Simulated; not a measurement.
`C[BH][ZnH]` + CH₃NH₂ → `CBNC` + `[ZnH2]`  (cleavage of the B–Zn bond)

Gas-phase electronic energies from the program, PBE0-D4/def2-TZVP geometries. CCSD(T)/CBS adds triple-zeta CCSD(T) − MP2 to the extrapolated MP2 energy (def2 sets, frozen cores). Functionals use def2-TZVPP. Scalar relativity is left out up to krypton. Each species was taken in one conformer, which may not be the lowest.

CCSD(T)/CBS gives -1.85 eV.

**Question.** Another level gave -1.90 eV. Which?
A. PBE-D4/def2-TZVPP
B. r2SCAN/def2-TZVPP
C. revPBE/def2-TZVPP
D. CAM-B3LYP/def2-TZVPP

**Answer.** B. r2SCAN -1.90, PBE-D4 -1.86, CAM-B3LYP -1.95, revPBE -1.76 eV.

**Question.** What do rigid-rotor, harmonic-oscillator terms from PBE0-D4/def2-TZVP frequencies (298.15 K, 1 bar) make of the CCSD(T)/CBS value? (Best estimate.)

**Answer.** The calculation gave: ΔZPE = -0.04 eV, ΔH = -1.90 eV, ΔS = -37 J/(mol·K), ΔG = -1.78 eV.

Largest T1 diagnostic among the species: 0.016.

At CCSD(T), def2-SVP lies −0.15 eV from the extrapolated value and def2-TZVPP −0.04 eV. From BLYP to BHLYP (50 % exact exchange), in def2-TZVPP and without D4, ΔE moves by −0.08 eV.

Wall times of runs on species here (3 to 12 atoms): PBE-D4/def2-TZVPP single point (4 runs), 0.85 to 3.6 s each; CCSD(T)/def2-TZVPP single point (2 runs), 7 s to 2.3 min each. They ran on 2 threads of Arm Neoverse V1 (where recorded). Some hosts were shared, and the program was a development build.
